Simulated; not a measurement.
The gradient vanishes at this geometry of GeH3(NH2).

```xyz
7

Ge    -0.7061    -0.0933     0.0000
N      1.2456    -0.3356     0.0000
H      1.5727     0.2515     0.7908
H      1.5727     0.2515    -0.7908
H     -0.5283     1.5342     0.0000
H     -2.3338     0.0914     0.0000
H     -0.8228    -1.6998     0.0000
```
Charge 0, spin multiplicity 1.

Is this stationary point a minimum or a saddle point for PBE/def2-TZVP, restricted? Give the evidence from the Hessian.

Saddle of order 2, 2081i, 685i cm⁻¹. Harmonic wavenumbers (cm⁻¹): 2081i, 685i, 480, 518, 571, 812, 837, 987, 1165, 1483, 1598, 1725, 1816, 3244, 3309. The lowest imaginary mode moves mainly H6, H5, H7. Stepping along it and relaxing lowers the energy by 361.8 kJ/mol: the bonds are kept, in a shape that is tetrahedral (that point against this one: Ge–N 1.87 against 1.97 Å; Ge–H 1.55/1.56 against 1.61/1.64 Å; sorted bond angles differing by up to 67°), and the point group is then Cs (minimum).
